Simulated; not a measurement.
**Nudged elastic band run: FGeH5**

input.yaml

```yaml
crystal:
  periodic: [false, false, false]
  atoms:
    - { symbol: Ge, position_ang: [0.256984, -1.2e-05, -0.115735] }
    - { symbol: H, position_ang: [0.191686, -4.2e-05, 1.443658] }
    - { symbol: H, position_ang: [1.756438, 2.4e-05, -0.51253] }
    - { symbol: H, position_ang: [-0.434438, 1.27375, -0.651564] }
    - { symbol: H, position_ang: [-0.434391, -1.273778, -0.651611] }
    - { symbol: F, position_ang: [-2.52108, 0.0, 1.383532] }
    - { symbol: H, position_ang: [-1.701499, 5.6e-05, 1.837349] }
basis:
  gaussian: { orbitals: def2-SVP }
hamiltonian:
  xc: revpbe
  dispersion: d4
neb:
  order_check: false
  images: 9
  f_tol: 0.05
  max_iterations: 60
  final_atoms:
    - { symbol: Ge, position_ang: [-0.23435892, 0.0006372, -0.7953503] }
    - { symbol: H, position_ang: [-0.5601906, -0.00239659, 3.54734276] }
    - { symbol: H, position_ang: [1.14597413, 0.00155362, -0.08828845] }
    - { symbol: H, position_ang: [-0.46939829, 1.28746268, -1.62752473] }
    - { symbol: H, position_ang: [-0.46917772, -1.28800176, -1.6247739] }
    - { symbol: F, position_ang: [-1.4601408, 0.00195692, 0.4887636] }
    - { symbol: H, position_ang: [-0.83900781, -0.00121407, 2.83293002] }
  initial_path:
    images:
      - { positions_ang: [[0.256984, -1.2e-05, -0.115735], [0.191686, -4.2e-05, 1.443658], [1.756438, 2.4e-05, -0.51253], [-0.434438, 1.27375, -0.651564], [-0.434391, -1.273778, -0.651611], [-2.52108, 0.0, 1.383532], [-1.701499, 5.6e-05, 1.837349]] }
      - { positions_ang: [[0.20765147, -9.12e-06, -0.09034865], [0.14522346, -3.41e-05, 1.53702911], [1.70219792, 2.114e-05, -0.50314903], [-0.48866632, 1.27196015, -0.62612906], [-0.48862662, -1.27198225, -0.62616791], [-2.39381269, -1.38e-06, 1.22380306], [-1.57026722, 4.355e-05, 1.81806148]] }
      - { positions_ang: [[0.15831895, -6.24e-06, -0.0649623], [0.09876092, -2.62e-05, 1.63040022], [1.64795784, 1.828e-05, -0.49376807], [-0.54289464, 1.2701703, -0.60069412], [-0.54286224, -1.2701865, -0.60072482], [-2.26654538, -2.75e-06, 1.06407413], [-1.43903545, 3.11e-05, 1.79877396]] }
      - { positions_ang: [[0.10898642, -3.36e-06, -0.03957595], [0.05229839, -1.83e-05, 1.72377133], [1.59371775, 1.543e-05, -0.4843871], [-0.59712296, 1.26838046, -0.57525917], [-0.59709786, -1.26839074, -0.57528173], [-2.13927806, -4.13e-06, 0.90434519], [-1.30780367, 1.865e-05, 1.77948644]] }
      - { positions_ang: [[0.0596539, -4.7e-07, -0.0141896], [0.00583585, -1.04e-05, 1.81714244], [1.53947767, 1.257e-05, -0.47500614], [-0.65135128, 1.26659061, -0.54982423], [-0.65133348, -1.26659499, -0.54983864], [-2.01201075, -5.5e-06, 0.74461625], [-1.1765719, 6.2e-06, 1.76019892]] }
      - { positions_ang: [[0.01032137, 2.41e-06, 0.01119675], [-0.04062669, -2.5e-06, 1.91051354], [1.48523759, 9.71e-06, -0.46562517], [-0.7055796, 1.26480076, -0.52438929], [-0.7055691, -1.26479924, -0.52439554], [-1.88474344, -6.88e-06, 0.58488731], [-1.04534012, -6.25e-06, 1.7409114]] }
      - { positions_ang: [[-0.03861469, 0.00012936, -0.15011266], [-0.14453947, -0.00048132, 2.23787939], [1.4173849, 0.00031849, -0.39015783], [-0.65834334, 1.26933314, -0.74501638], [-0.65829083, -1.26943974, -0.74447121], [-1.79982291, 0.00038588, 0.56566257], [-1.00407366, -0.00024782, 1.95931513]] }
      - { positions_ang: [[-0.08755074, 0.00025632, -0.31142207], [-0.24845225, -0.00096013, 2.56524523], [1.34953221, 0.00062727, -0.31469049], [-0.61110708, 1.27386553, -0.96564347], [-0.61101255, -1.27408025, -0.96454688], [-1.71490238, 0.00077864, 0.54643783], [-0.9628072, -0.00048938, 2.17771885]] }
      - { positions_ang: [[-0.1364868, 0.00038328, -0.47273148], [-0.35236504, -0.00143895, 2.89261107], [1.28167951, 0.00093605, -0.23922314], [-0.56387081, 1.27839791, -1.18627056], [-0.56373427, -1.27872075, -1.18462256], [-1.62998186, 0.0011714, 0.52721308], [-0.92154074, -0.00073094, 2.39612257]] }
      - { positions_ang: [[-0.18542286, 0.00051024, -0.63404089], [-0.45627782, -0.00191777, 3.21997691], [1.21382682, 0.00124484, -0.1637558], [-0.51663455, 1.2829303, -1.40689764], [-0.51645599, -1.28336126, -1.40469823], [-1.54506133, 0.00156416, 0.50798834], [-0.88027427, -0.00097251, 2.6145263]] }
      - { positions_ang: [[-0.23435892, 0.0006372, -0.7953503], [-0.5601906, -0.00239659, 3.54734276], [1.14597413, 0.00155362, -0.08828845], [-0.46939829, 1.28746268, -1.62752473], [-0.46917772, -1.28800176, -1.6247739], [-1.4601408, 0.00195692, 0.4887636], [-0.83900781, -0.00121407, 2.83293002]] }
```

Launched with:

```bash
$ dft run input.yaml --threads 1 --pin off --max-ram 2048MiB --backend cpu --events-out ev --progress --plain --runs-dir out
```

Output, in part (warnings, iteration lines, the closing report on the highest movable image, with atoms numbered from 0):

```
NEB end point (image 0): max|allowed force component| = 8.648e-3 eV/Å (the criterion of neb.relax_end_points is 1.000e-2)
NEB end point (image 10): max|allowed force component| = 2.003e-2 eV/Å (the criterion of neb.relax_end_points is 1.000e-2)
NEB iter   1: max|band force component| = 4.097e0 eV/Å  barrier→ = 2.7747 eV  barrier← = 3.1609 eV  Δτ_max = 0.2000 Å  (259 SCF iters)
NEB iter   2: max|band force component| = 2.332e0 eV/Å  barrier→ = 1.8105 eV  barrier← = 2.1968 eV  Δτ_max = 0.2000 Å  (278 SCF iters)
NEB iter   3: max|band force component| = 3.872e0 eV/Å  barrier→ = 1.4021 eV  barrier← = 1.7884 eV  Δτ_max = 0.1024 Å  (248 SCF iters)
NEB iter   4: max|band force component| = 2.645e0 eV/Å  barrier→ = 1.5017 eV  barrier← = 1.8880 eV  Δτ_max = 0.2000 Å  (237 SCF iters)
NEB iter   5: max|band force component| = 1.486e0 eV/Å  barrier→ = 1.3302 eV  barrier← = 1.7165 eV  Δτ_max = 0.1207 Å  (237 SCF iters)
NEB iter   6: max|band force component| = 1.277e0 eV/Å  barrier→ = 1.3548 eV  barrier← = 1.7410 eV  Δτ_max = 0.0783 Å  (234 SCF iters)
NEB iter   7: max|band force component| = 5.548e-1 eV/Å  barrier→ = 1.3422 eV  barrier← = 1.7285 eV  Δτ_max = 0.0295 Å  (229 SCF iters)
NEB iter   8: max|band force component| = 5.916e-1 eV/Å  barrier→ = 1.3355 eV  barrier← = 1.7218 eV  CI = image 3  Δτ_max = 0.1500 Å  (217 SCF iters)
NEB iter   9: max|band force component| = 1.283e0 eV/Å  barrier→ = 1.3936 eV  barrier← = 1.7799 eV  CI = image 3  Δτ_max = 0.0715 Å  (233 SCF iters)
NEB iter  10: max|band force component| = 3.774e-1 eV/Å  barrier→ = 1.4047 eV  barrier← = 1.7909 eV  CI = image 3  Δτ_max = 0.0264 Å  (217 SCF iters)
NEB iter  11: max|band force component| = 1.570e-1 eV/Å  barrier→ = 1.3994 eV  barrier← = 1.7856 eV  CI = image 3  Δτ_max = 0.0193 Å  (210 SCF iters)
NEB iter  12: max|band force component| = 5.417e-2 eV/Å  barrier→ = 1.3994 eV  barrier← = 1.7857 eV  CI = image 3  Δτ_max = 0.0050 Å  (204 SCF iters)
NEB iter  13: max|band force component| = 5.887e-2 eV/Å  barrier→ = 1.3993 eV  barrier← = 1.7856 eV  CI = image 3  Δτ_max = 0.0025 Å  (175 SCF iters)
NEB iter  14: max|band force component| = 2.666e-2 eV/Å  barrier→ = 1.3992 eV  barrier← = 1.7855 eV  CI = image 3  Δτ_max = 0.0000 Å  (377 SCF iters)
Total energy: -59300.19852371 eV, -2179.2421006283 hartree
Atom 0 at    -0.191541     0.000428    -0.119686 Å, force     0.009781    -0.000556     0.000000 eV/Å
Atom 1 at     0.035692    -0.003326     1.806631 Å, force    -0.004198    -0.000225    -0.003049 eV/Å
Atom 2 at     1.372172     0.001863    -0.031663 Å, force     0.006847     0.000441    -0.002359 eV/Å
Atom 3 at    -0.611367     1.322571    -0.802230 Å, force    -0.000512     0.000614     0.000383 eV/Å
Atom 4 at    -0.610140    -1.323456    -0.799417 Å, force     0.000068    -0.000660     0.000780 eV/Å
Atom 5 at    -1.944265     0.002794     0.979200 Å, force    -0.027798     0.001190     0.000915 eV/Å
Atom 6 at    -0.936851    -0.000875     1.700265 Å, force     0.015810    -0.000805     0.003330 eV/Å
Dipole moment:     0.267816    -0.000490    -0.147892 e Å
```

It converged. A vibrational analysis at the climbing image gives 2 clearly imaginary modes (1008i, 193i cm⁻¹): a point of higher order, so a lower path passes nearby. The orbitals stay closed-shell, which can raise the energy where a bond breaks towards radicals; this wasn't checked here.

Final band (atoms are numbered from 1 in the order of the input):

```
image  path coordinate (Å)  energy (kJ/mol)  Ge1–H2 (Å)  F6–H7 (Å)  Ge1–F6 (Å)
    0                 0.00              0.0        1.56       0.94        3.16
    1                 0.49              8.9        1.58       0.95        2.80
    2                 0.98             62.0        1.68       0.99        2.38
    3                 1.47            135.0        1.94       1.24        2.07
    4                 1.91             79.6        2.20       1.58        1.87
    5                 2.35             20.2        2.55       1.81        1.80
    6                 2.80            -15.2        2.91       1.99        1.78
    7                 3.24            -31.2        3.31       2.19        1.78
    8                 3.68            -36.1        3.73       2.36        1.78
    9                 4.12            -37.1        4.07       2.42        1.77
   10                 4.56            -37.3        4.35       2.43        1.78
```

Time of the run: 4.9 min on 1 thread of Arm Neoverse N1, on a shared host, peak memory 0.13 GiB.
